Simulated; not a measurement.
Start from `Oc1ccccc1` and change one atom or group to get `[F][Hf]([F])([Cl])[c]1ccccc1`.

PBE0-D4/def2-TZVP geometries, multiplicity 1. Each molecule was computed in one conformer, which needn't be the lowest.

Elements past krypton have def2 core potentials.

| property | `Oc1ccccc1` |
| --- | --- |
| HOMO–LUMO gap (B3LYP/def2-TZVPP) / eV | 5.88 |
| HOMO energy (PBE/def2-TZVPP) / eV | -5.48 |
| LUMO energy (ωB97M-V/def2-TZVPP) / eV | 1.76 |
| size of the dipole moment (B3LYP/def2-TZVPP) / D | 1.29 |
| LUMO energy (PBE0/def2-TZVPP) / eV | -0.25 |
| LUMO energy (PBE/def2-TZVPP) / eV | -1.14 |

Q: Give the same properties after the change, and the shifts. (Estimate.)

A: the program gave:
| property | `[F][Hf]([F])([Cl])[c]1ccccc1` | shift |
| --- | --- | --- |
| HOMO–LUMO gap (B3LYP/def2-TZVPP) / eV | 5.61 | -0.27 |
| HOMO energy (PBE/def2-TZVPP) / eV | -6.69 | -1.21 |
| LUMO energy (ωB97M-V/def2-TZVPP) / eV | 0.37 | -1.39 |
| size of the dipole moment (B3LYP/def2-TZVPP) / D | 2.08 | 0.79 |
| LUMO energy (PBE0/def2-TZVPP) / eV | -1.65 | -1.40 |
| LUMO energy (PBE/def2-TZVPP) / eV | -2.46 | -1.32 |

With PBE0 the HOMO falls by 1.15 eV and the LUMO falls by 1.40 eV, so the gap narrows by about 0.25 eV. PBE moves the HOMO by -1.21 eV and ωB97M-V by -1.13 eV. Dipoles are sizes alone; their direction can turn.

B3LYP here is the variant with VWN-RPA as its local correlation; programs differ in this.

Positive LUMOs are unbound, so they and the gaps depend on the basis.

Wall-clock times of runs on species here (13 to 15 atoms): PBE0-D4/def2-TZVPP single point (2 runs), 4.8 to 6 s each; B97M-V/def2-TZVPP single point (2 runs), 9 to 13 s each; PBE0-D4/def2-TZVP relaxation (2 runs), 27 to 68 s each; PBE0-D4/def2-TZVP vibrational analysis (2 runs), 74 s to 4.2 min each. They ran on one NVIDIA H100 GPU, with 2 to 4 threads of AMD EPYC 7R13 (where recorded). Some hosts and some GPUs were shared with other jobs. The program was a development build.
